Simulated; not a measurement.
Geometry (Å), basis def2-SVPD:
```xyz
3

Ga     0.00000     0.00000     0.00000
Cl     0.00000     0.00000    -2.03809
Cl     0.00000     0.00000     2.03809
```

Output of a run of the program:

```
WARN dft: RAYON_NUM_THREADS=1 ignored (pool sized by the plan → 1); use --threads N
Functional definition: HF
integrals: 0.10 GiB planned
851 factors; integrals over basis functions are off by at most 6.2e-4 eV
mean field: 0.40 GiB planned
mean field evaluation 1: about -77319.8705 eV, gradient 2.7e1 eV
mean field evaluation 2: about -77319.9057 eV, gradient 2.7e1 eV
mean field evaluation 4: about -77322.0078 eV, gradient 2.4e0 eV
mean field evaluation 8: about -77322.0229 eV, gradient 1.2e-1 eV
mean field evaluation 16: about -77321.4441 eV, gradient 1.6e1 eV
mean field -77322.02299149 eV, -2841.5319341876 hartree, gradient 1.4e-6 eV, S^2 0.000000; 0 other end points of the search recorded, 0 dependent functions left out
24 core orbitals not correlated
reference -77322.02299149 eV, -2841.5319341876 hartree; 8, 8 occupied and 60, 60 virtual orbitals, 851 factors
densities: 0.27 GiB planned
second order -8.91278853 eV of doubles, -0.00000000 eV of singles
coupled cluster: 0.20 GiB planned
cycle   1  -9.39686902 eV  change   -4.8e-1 eV  update   6.8e-2
cycle   2  -9.57313728 eV  change   -1.8e-1 eV  update   2.0e-2
cycle   3  -9.61887289 eV  change   -4.6e-2 eV  update   1.2e-2
cycle   4  -9.61548462 eV  change    3.4e-3 eV  update   2.6e-3
cycle   5  -9.61409004 eV  change    1.4e-3 eV  update   7.1e-4
cycle   6  -9.61395152 eV  change    1.4e-4 eV  update   2.0e-4
cycle   7  -9.61396171 eV  change   -1.0e-5 eV  update   4.8e-5
cycle   8  -9.61397157 eV  change   -9.9e-6 eV  update   1.6e-5
cycle   9  -9.61396978 eV  change    1.8e-6 eV  update   5.2e-6
perturbative correction -0.29496188 eV, -0.0108396490 hartree
the calculation of the forces begins
Total energy: -77331.93192315 eV, -2841.8960807095 hartree
Atom 0 at     0.000000     0.000000     0.000000 Å, force     0.000000    -0.000000    -0.000000 eV/Å
Atom 1 at    -0.000000    -0.000000    -2.038093 Å, force    -0.000000    -0.000000    -0.702125 eV/Å
Atom 2 at     0.000000     0.000000     2.038093 Å, force     0.000000     0.000000     0.702125 eV/Å
Dipole moment:    -0.000000     0.000000     0.000000 e Å
```

**Question.** Write an input that produces this run.

**Answer.** Several could match; the one computed here: 
Input:
```yaml
crystal:
  periodic: [false, false, false]
  atoms:
    - {symbol: Ga, position_ang: [0.00000000, 0.00000000, 0.00000000]}
    - {symbol: Cl, position_ang: [-0.00000000, -0.00000000, -2.03809334]}
    - {symbol: Cl, position_ang: [0.00000000, 0.00000000, 2.03809334]}
basis:
  gaussian:
    orbitals: def2-SVPD
total_charge: 1
magnetization: {spin_polarized: false}
correlation: {method: ccsd_t, electrons: outside_noble_gas}
output: {forces: true}
```
